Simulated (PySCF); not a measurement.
Spectra and structures to be paired. Method: TDDFT CAM-B3LYP/def2-SVPD, vertical, gas phase, core orbitals frozen in the response (PySCF). Geometries: GFN2-xTB; one conformer of each isolated species. Triplets are in the Tamm–Dancoff approximation.

A. `F[Si](F)(F)F`
B. `C#CC#CC#CC#N`
C. `COC1=CCC[P@H]1=O`
D. `[P@H]1(=O)CC=C(OC)C1`
E. `C=C(C)PC(=O)OC`

Lowest singlet levels (six at most, fewer where fewer were computed) with oscillator strengths:

1. 5.92 eV (f 0.189); 6.37 eV (f 0.021); 6.43 eV (f 0.002); 6.60 eV (f 0.008); 6.78 eV (f 0.019); 7.39 eV (f 0.012); T1 3.78 eV
2. 5.44 eV (f 0.017); 6.17 eV (f 0.214); 6.31 eV (f 0.031); 6.55 eV (f 0.022); 6.94 eV (f 0.029); 7.12 eV (f 0.037); T1 4.18 eV
3. 6.41 eV (f 0.016); 6.68 eV (f 0.151); 6.96 eV (f 0.006); 7.25 eV (f 0.025); 7.36 eV (f 0.013); 7.44 eV (f 0.044); T1 4.39 eV
4. 3.32 eV (f 0.000); 3.47 eV (f 0.000 summed over 2 states); 5.24 eV (f 0.000); 5.47 eV (f 0.000 summed over 2 states); 6.24 eV (f 3.741) [of 8 roots; the last level is left out, as the window may have cut its degenerate partner]; T1 2.69 eV
5. 11.12 eV (f 0.000 summed over 3 states); 12.29 eV (f 0.672 summed over 3 states) [of 8 roots; the last level is left out, as the window may have cut its degenerate partner]; T1 10.80 eV

Problem. Which spectrum belongs to which structure?

Solution. 1 = C, 2 = E, 3 = D, 4 = B, 5 = A.
- A: S1 at 11.12 eV, HOMO-2/HOMO-1/HOMO→LUMO (≥91%); Löwdin shares by element: HOMO (one of a set within 0.03 eV) fluorine 100%; LUMO silicon 65%, fluorine 26% or more; HOMO -14.56 and LUMO 0.29 eV; point group Td, 3 of its 6 listed states under f = 0.0005.
- B: S1 at 3.32 eV, HOMO-1/HOMO→LUMO/LUMO+1 (≥81%); Löwdin shares by element: HOMO (one of a set within 0.03 eV) carbon 62% or more (atoms not listed hold the other 38%); LUMO (one of a set within 0.03 eV) carbon 57% or more (atoms not listed hold the other 43%); HOMO -8.97 and LUMO -1.95 eV; point group C∞v, 6 of its 7 listed states under f = 0.0005.
- C: S1 at 5.92 eV, HOMO→LUMO (94%); Löwdin shares by element: HOMO carbon 54% or more, oxygen 26% or more (atoms not listed hold the other 20%); LUMO carbon 51% or more, phosphorus 15%, hydrogen 6% or more (atoms not listed hold the other 28%); HOMO -8.15 and LUMO 0.69 eV.
- D: S1 at 6.41 eV, HOMO→LUMO (89%); Löwdin shares by element: HOMO carbon 62% or more, oxygen 20% or more (atoms not listed hold the other 18%); LUMO carbon 36% or more, hydrogen 18% or more (atoms not listed hold the other 46%); HOMO -8.26 and LUMO 1.07 eV.
- E: S1 at 5.44 eV, HOMO→LUMO (56%), HOMO-2→LUMO (20%), HOMO-1→LUMO (8%); Löwdin shares by element: HOMO carbon 39% or more, phosphorus 32%, oxygen 8% or more (atoms not listed hold the other 21%); LUMO oxygen 32%, carbon 26% or more, phosphorus 17% (atoms not listed hold the other 24%); HOMO -8.24 and LUMO 0.80 eV.

A slash joins orbitals within 0.01 eV of each other, whose weights are summed (≥ marks a lower bound).

Cost: 5 timed runs behind this (TDDFT CAM-B3LYP/def2-SVPD; inputs of 5 to 17 atoms) took 7.8 to 70 s of wall time each (median 63 s), on one thread of Arm Neoverse V1 (where recorded). Some hosts were shared with other jobs.
